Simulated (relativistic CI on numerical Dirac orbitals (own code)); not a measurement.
Line list: Electric-dipole lines, At LXXVII

These numbers are calculated, not measured: Dirac-Coulomb-Breit CI, orbitals from a KLI potential per configuration, a model potential for QED, unscaled Slater integrals (own radial code, finite nucleus).

Configurations in the expansion (outside the closed core 1s2): 2s2.2p5, 2s.2p6, 2s2.2p4.3s, 2p6.3s, 2s2.2p4.3p, 2p6.3p, 2s2.2p4.3d, 2p6.3d, 2s.2p5.3s, 2s.2p5.3p, 2s.2p5.3d, 2s2.2p4.4s, 2s2.2p4.4p, 2s2.2p4.4d, 2s2.2p4.4f, 2s2.2p3.3s2, 2s2.2p3.3s.3p, 2s2.2p4.5s, 2s2.2p3.3s.3d, 2s2.2p4.5p, 2s.2p5.4s, 2s2.2p3.3p2, 2s2.2p4.5d, 2s2.2p4.5f, 2s2.2p4.5g, 2s.2p5.4p, 2s2.2p3.3p.3d, 2s.2p5.4d, 2s.2p5.4f, 2s.2p4.3s2, 2s2.2p3.3d2, 2s.2p4.3s.3p, 2s.2p4.3s.3d, 2s.2p4.3p2, 2s.2p5.5s, 2s.2p4.3p.3d. Levels of other configurations are missing.

```csv
λ vac (nm),Lower,Upper,A (s⁻¹),E lower (eV),E upper (eV)
0.08234,2s2.2p5 2P°_1/2 [2],2s2.2p4.3d 2D_3/2 [129],2.44e+15,2664.8,17722.8
0.08258,2s2.2p5 2P°_3/2 [1],2s2.2p4.3d 2D_3/2 [55],3.20e+15,0.0,15014.0
0.08261,2s2.2p5 2P°_3/2 [1],2s2.2p4.3d 2F_5/2 [54],2.47e+15,0.0,15007.8
0.08276,2s.2p6 2S_1/2 [3],2s.2p5.3d 2P°_3/2 [148],2.92e+15,3265.4,18246.3
0.09880,2s2.2p5 2P°_3/2 [1],2s2.2p4.3d 2D_5/2 [25],1.84e+15,0.0,12549.0
0.09885,2s2.2p5 2P°_1/2 [2],2s2.2p4.3d 2P_1/2 [63],5.32e+15,2664.8,15207.8
0.09890,2s2.2p5 2P°_1/2 [2],2s2.2p4.3d 2D_3/2 [62],5.07e+15,2664.8,15201.6
0.09898,2s.2p6 2S_1/2 [3],2s.2p5.3d 2P°_3/2 [85],3.79e+15,3265.4,15791.1
0.09916,2s2.2p5 2P°_3/2 [1],2s2.2p4.3d 2P_3/2 [24],3.56e+15,0.0,12503.4
0.09917,2s2.2p5 2P°_3/2 [1],2s2.2p4.3d 2D_5/2 [23],3.02e+15,0.0,12502.4
0.09955,2s.2p6 2S_1/2 [3],2s.2p5.3d 2P°_1/2 [82],5.08e+15,3265.4,15719.3
0.28539,2s2.2p4.3p 4D°_7/2 [10],2s2.2p4.4d 4F_9/2 [102],2.46e+14,12111.4,16455.7
0.28542,2s2.2p4.3p 2D°_5/2 [11],2s2.2p4.4d 2F_7/2 [101],1.91e+14,12111.8,16455.7
0.29429,2s2.2p4.3d 2G_7/2 [52],2s2.2p4.4f 2H°_9/2 [229],4.79e+14,14982.4,19195.5
0.29467,2s2.2p4.3d 4D_3/2 [15],2s2.2p4.4f 2F°_5/2 [109],2.73e+14,12286.9,16494.4
0.29476,2s2.2p4.3d 2D_3/2 [19],2s2.2p4.4f 2F°_5/2 [118],4.70e+14,12365.2,16571.4
0.29486,2s2.2p4.3d 4D_5/2 [17],2s2.2p4.4f 2G°_7/2 [108],3.62e+14,12288.8,16493.7
0.29487,2s2.2p4.3d 2F_7/2 [16],2s2.2p4.4f 2G°_9/2 [107],4.78e+14,12288.0,16492.6
0.30415,2s2.2p4.3d 4D_7/2 [56],2s2.2p4.4f 4G°_9/2 [236],4.76e+14,15135.4,19211.8
0.30421,2s.2p5.3d 4F°_9/2 [78],2s.2p5.4f 4G_11/2 [272],4.92e+14,15646.9,19722.6
0.30433,2s2.2p4.3d 2G_9/2 [59],2s2.2p4.4f 2H°_11/2 [239],4.93e+14,15155.4,19229.4
0.30457,2s2.2p4.3d 2F_7/2 [20],2s2.2p4.4f 2G°_9/2 [113],4.34e+14,12456.3,16527.1
0.30463,2s2.2p4.3d 4F_9/2 [21],2s2.2p4.4f 4G°_11/2 [112],4.94e+14,12456.5,16526.5
0.30564,2s2.2p4.3d 2D_5/2 [25],2s2.2p4.4f 2F°_7/2 [119],4.85e+14,12549.0,16605.6
0.30789,2s2.2p4.3d 2P_3/2 [24],2s2.2p4.4f 2D°_5/2 [116],3.33e+14,12503.4,16530.3
0.30789,2s2.2p4.3d 2D_5/2 [23],2s2.2p4.4f 2F°_7/2 [114],3.67e+14,12502.4,16529.3
0.66741,2s2.2p4.4f 2G°_9/2 [107],2s2.2p4.5g 2H_11/2 [171],1.47e+14,16492.6,18350.3
0.67594,2s2.2p4.4f 4G°_11/2 [112],2s2.2p4.5g 4H_13/2 [177],1.50e+14,16526.5,18360.7
0.67613,2s2.2p4.4f 2G°_9/2 [113],2s2.2p4.5g 2H_11/2 [178],1.37e+14,16527.1,18360.9
1.3378,2s2.2p4.3s 4P_5/2 [4],2s2.2p4.3p 4D°_7/2 [10],6.27e+12,11184.6,12111.4
```

Terms are leading LS components. Brackets give the number of a level in order of energy, since labels repeat. The list gives strong lines, with weight on those to low levels, without lines whose two gauges differ by over a factor of 2.5, among the lowest 353 of 1520 levels, so that lines to higher ones, which can be the strongest, are missing. Levels whose partners in the same complex of configurations lie outside the list can be far off, and so can their lines. Rates are taken at the computed energies, electric ones in the length gauge.

At this charge energies of transitions that change n are usually good to better than 1 %, and those within a shell (Δn = 0) to a few per cent.

LS names give the leading component of a level, which can be under half, so a name can repeat, a term be missing and a line seem to break the LS rules.

Run time: the calculation behind this took 4.1 s of wall time on one thread (processor not recorded).
